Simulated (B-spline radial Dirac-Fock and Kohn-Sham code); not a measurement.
**Binding energies of Ra⁵⁺**

System: Ra⁵⁺, [Xe] 4f14 5d10 6s2 6p3; nuclear rms radius 5.7211 fm (A = 226).

Calculated with an atomic code on a B-spline grid, using Dirac-Fock ΔSCF + Breit + QED. Correlation and solid-state effects are left out. Energies are counted from the vacuum level. Subshells whose hole state is unreliable or did not converge are left out.

All terms are in eV, carry their sign (relaxation lowers the binding energy) and add up to the binding energy; ⟨r⟩ is the mean radius of the orbital in the initial state.

| subshell | −ε (Koopmans) | relaxation | Gaunt | retardation | QED | binding energy | ⟨r⟩ (bohr) |
| --- | --- | --- | --- | --- | --- | --- | --- |
| K (1s) | 104699.8 | -98.31 | -454.69 | 43.51 | -218.72 | 103971.6 | 0.015 |
| L1 (2s) | 19443.6 | -57.95 | -53.84 | 4.08 | -35.15 | 19300.7 | 0.060 |
| L2 (2p1/2) | 18693.9 | -63.52 | -91.39 | 9.05 | -2.02 | 18546.0 | 0.049 |
| L3 (2p3/2) | 15614.6 | -58.20 | -59.19 | 13.73 | -4.34 | 15506.6 | 0.059 |
| M1 (3s) | 4940.6 | -31.56 | -10.32 | 0.75 | -8.25 | 4891.3 | 0.157 |
| M2 (3p1/2) | 4601.9 | -33.09 | -17.75 | 1.46 | -0.70 | 4551.8 | 0.148 |
| M3 (3p3/2) | 3893.0 | -30.15 | -11.03 | 2.71 | -1.13 | 3853.4 | 0.165 |
| M4 (3d3/2) | 3352.4 | -33.67 | -7.85 | 0.74 | 0.61 | 3312.2 | 0.143 |
| M5 (3d5/2) | 3206.6 | -32.69 | -5.44 | 0.81 | 0.24 | 3169.6 | 0.148 |
| N1 (4s) | 1294.1 | -12.98 | -2.23 | 0.16 | -2.13 | 1276.9 | 0.343 |
| N2 (4p1/2) | 1142.6 | -13.17 | -3.97 | 0.31 | -0.12 | 1125.6 | 0.343 |
| N3 (4p3/2) | 959.8 | -11.55 | -2.19 | 0.62 | -0.24 | 946.4 | 0.377 |
| N4 (4d3/2) | 715.5 | -11.70 | -1.15 | 0.09 | 0.18 | 702.9 | 0.377 |
| N5 (4d5/2) | 681.2 | -11.23 | -0.59 | 0.11 | 0.10 | 669.6 | 0.387 |
| N6 (4f5/2) | 360.0 | -11.77 | 0.22 | -0.09 | 0.16 | 348.5 | 0.384 |
| N7 (4f7/2) | 351.6 | -11.52 | 0.46 | -0.09 | 0.13 | 340.6 | 0.389 |
| O1 (5s) | 322.5 | -3.68 | -0.41 | 0.02 | -0.48 | 318.0 | 0.737 |
| O3 (5p3/2) | 223.6 | -2.90 | -0.34 | 0.12 | -0.03 | 220.5 | 0.849 |
| O4 (5d3/2) | 134.7 | -2.36 | -0.07 | 0.00 | 0.05 | 132.4 | 0.969 |
| O5 (5d5/2) | 128.9 | -2.19 | 0.02 | 0.00 | 0.04 | 126.7 | 0.999 |
| P1 (6s) | 88.50 | -0.48 | -0.07 | 0.00 | -0.10 | 87.85 | 1.622 |
| P2,3 (6p) | 66.93 | -0.32 | -0.08 | 0.02 | 0.00 | 66.54 | 1.946 |

For the deepest level, K (1s), the Breit terms make up -0.395 % of the binding energy, QED -0.210 % and orbital relaxation -0.095 %.

Spin-orbit splittings: 2p 3039.4 eV, 3p 698.3 eV, 3d 142.7 eV, 4p 179.2 eV, 4d 33.29 eV, 4f 7.95 eV, 5d 5.62 eV.

Going to the tabulated ground configuration of the next ion removes an electron from P2,3 (6p), computed at 66.54 eV. NIST lists 64 ± 2 eV as the ionisation energy of this species (theoretical), -2.54 eV from the computed value. Where a p, d or f shell is open in either ion the computed value averages over both j values and all terms, while the table refers to the lowest levels; that difference holds spin-orbit splitting (largest in heavy or highly charged ions), term energies where several electrons share open shells, and correlation, and it can reach 10 % or more.
